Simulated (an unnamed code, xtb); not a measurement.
One start relaxed at several levels (xtb for GFN2-xTB, else the unnamed code in def2-TZVP; correlated levels with the program's default frozen cores; the unnamed code runs restricted): C2H4OSi, drawn as OC1=C[SiH2]1.

```xyz
8

O      0.7799     1.1621    -1.4043
C     -0.9806     0.0528     0.3568
Si     0.3955    -0.9241     0.6962
C      0.1972     0.3694    -0.4254
H      0.2390     1.8885    -1.8562
H     -2.0153     0.2704     0.5827
H      0.3106    -2.2671     0.1036
H      1.0736    -0.5521     1.9467
```
Charge 0, spin multiplicity 1.

MP2 started from a stationary point reached with PBE/def2-TZVP. Bonds are judged by distance (1.2 times the sum of covalent radii, 1.32 for bridging hydrogen, 1.5 where pieces are held stiffly; atoms across a flat four-ring of two O, N, S or halogen bridges, and doubly bridged s-block atoms, are not joined).

```json
[
 {"level": "GFN2-xTB", "first stationary point": "minimum", "lowering from it (kcal/mol)": "0.0", "final structure": "same bonds", "point group": "Cs", "C–C bonds (Å)": "1.345", "C–O bonds (Å)": "1.341", "C–Si bonds (Å)": "1.857 to 1.864", "lowest mode (cm⁻¹)": "295", "rough cost (core-s, shared machine)": "-"},
 {"level": "PBE", "first stationary point": "minimum", "lowering from it (kcal/mol)": "0.0", "final structure": "same bonds", "point group": "Cs", "C–C bonds (Å)": "1.344", "C–O bonds (Å)": "1.346", "C–Si bonds (Å)": "1.817 to 1.829", "lowest mode (cm⁻¹)": "327", "rough cost (core-s, shared machine)": "100"},
 {"level": "PBE0", "first stationary point": "minimum", "lowering from it (kcal/mol)": "0.0", "final structure": "same bonds", "point group": "Cs", "C–C bonds (Å)": "1.335", "C–O bonds (Å)": "1.333", "C–Si bonds (Å)": "1.802 to 1.811", "lowest mode (cm⁻¹)": "343", "rough cost (core-s, shared machine)": "200"},
 {"level": "MP2", "first stationary point": "minimum", "lowering from it (kcal/mol)": "0.0", "final structure": "same bonds", "point group": "Cs", "C–C bonds (Å)": "1.345", "C–O bonds (Å)": "1.345", "C–Si bonds (Å)": "1.806 to 1.822", "lowest mode (cm⁻¹)": "336", "rough cost (core-s, shared machine)": "400 (from a pre-relaxed start)"}
]
```

GFN2-xTB: Another start of this set ends 53.2 kcal/mol lower at this level (O=[Si]1CC1; C2v).
PBE: Another start of this set ends 34.8 kcal/mol lower at this level (bonds 1 C–C, 3 C–H, 1 C–Si, 1 H–O, 1 O–Si; Cs).
PBE0: Another start of this set ends 34.3 kcal/mol lower at this level (bonds 1 C–C, 2 C–H, 1 C–O, 2 C–Si, 2 H–Si, 1 O–Si; Cs).
MP2: Another start of this set ends 37.8 kcal/mol lower at this level (bonds 1 C–C, 2 C–H, 1 C–O, 2 C–Si, 2 H–Si, 1 O–Si; Cs).
